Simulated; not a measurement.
Task: These are the eigenvalues of the occupied orbitals of an atom or ion with whole-number occupations (eV). All-electron calculation, scalar-relativistic Kohn-Sham, RPBE, spin-polarised, spherical densities, finite nucleus; Fermi nuclear charge, rms radius of each element as measured or else 0.836 A^(1/3) + 0.57 fm. Program: a radial shooting solver on a logarithmic mesh with Libxc functionals.

1s: -107014.8
2s: -19776.49
2p: -16620.28
3s: -4948.555
3p: -4064.108
3d: -3255.190
4s: -1246.154
4p: -956.7090
4d: -651.3252
4f: -322.7880
5s: -284.3806
5p: -197.0682
5d: -102.0056
6s: -62.0576
6p: -41.2074

Which element is it, and in what charge state? The configuration may be excited. Open shells, if any, are filled with parallel spins first.

Result: Z = 89, actinium, charge +3: Ac3+ in [Rn]. The list shows which subshells hold electrons but not how many an open one holds; the 1s level, -3932.7 hartree, gives Z - s = 88.7 by -(Z - s)^2/2, which with screening and relativity narrows Z to a few neighbours, and the depths of the outer levels then fix element, charge and occupations together.

Timing: the calculation behind this took 0.34 s of wall time on one thread (processor not recorded).
